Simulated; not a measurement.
The numbers below are computed, except where a source is named.
Species: He. Configuration: [He].

Level of theory: scalar-relativistic Kohn-Sham, PBE, spin-polarised, spherical densities, point nucleus (a radial shooting solver on a logarithmic mesh with Libxc functionals).

Energy parts (eV):
part                    energy
total                  -78.725
kinetic                 77.725
electron-nucleus      -183.134
Hartree                 55.154
exchange-correlation   -28.469

Orbitals (lengths in bohr, moments of r in powers of bohr; r(max) is where P^2 peaks):
orbital  occ.  eigenvalue (eV)  <1/r>  r(max)
1s          2         -15.7638  1.683  0.5602

The highest occupied level is 1s at -15.764 eV. The density falls to 0.001 e/bohr^3 at r = 2.56 bohr. For comparison, the ionisation energy in NIST's Atomic Spectra Database is 24.587 eV (measured). In exact Kohn-Sham theory the highest level is minus the ionisation energy, but local and semilocal functionals leave it too shallow, through self-interaction and a potential that decays too fast; potentials with the right tail come closer. Summed over all electrons, <r^2> = 2.509 bohr^2, which gives a Langevin (diamagnetic) susceptibility term of -1.99 x 10^-6 cm^3/mol.

Run time: the calculation behind this needed 0.04 s (wall time) on one thread of Arm Neoverse V2. The host was shared, so the time is rough.
